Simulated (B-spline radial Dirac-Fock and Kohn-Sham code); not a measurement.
Scattering functions of Yb⁺

System: ytterbium as Yb⁺ in the configuration [Xe] 4f13 6s2 (not the ground configuration).

These are calculated numbers from a B-spline atomic structure program; the model is Dirac-Fock densities. f₀ is the Fourier transform of the spherical electron density, S the Waller-Hartree incoherent function, and s = sin θ/λ.

| s (Å⁻¹) | f₀ | S |
| --- | --- | --- |
| 0 | 69.000 | 0.000 |
| 0.05 | 67.965 | 1.388 |
| 0.1 | 65.412 | 4.022 |
| 0.15 | 62.260 | 6.582 |
| 0.2 | 58.959 | 9.089 |
| 0.25 | 55.610 | 11.498 |
| 0.3 | 52.271 | 13.757 |
| 0.35 | 49.032 | 15.898 |
| 0.4 | 45.972 | 17.932 |
| 0.45 | 43.133 | 19.842 |
| 0.5 | 40.524 | 21.611 |
| 0.6 | 35.933 | 24.772 |
| 0.7 | 32.036 | 27.573 |
| 0.8 | 28.704 | 30.136 |
| 0.9 | 25.866 | 32.503 |
| 1 | 23.480 | 34.701 |
| 1.1 | 21.504 | 36.756 |
| 1.2 | 19.883 | 38.690 |
| 1.4 | 17.462 | 42.217 |
| 1.6 | 15.736 | 45.259 |
| 1.8 | 14.338 | 47.799 |
| 2 | 13.065 | 49.892 |
| 2.5 | 10.127 | 53.764 |
| 3 | 7.794 | 56.508 |
| 3.5 | 6.268 | 58.614 |
| 4 | 5.363 | 60.285 |
| 5 | 4.360 | 62.738 |
| 6 | 3.579 | 64.402 |

f₀ starts at the number of electrons, 69, and has fallen to half at s ≈ 0.64 Å⁻¹. The sum of ⟨r²⟩ over the electrons is 59.38 bohr².
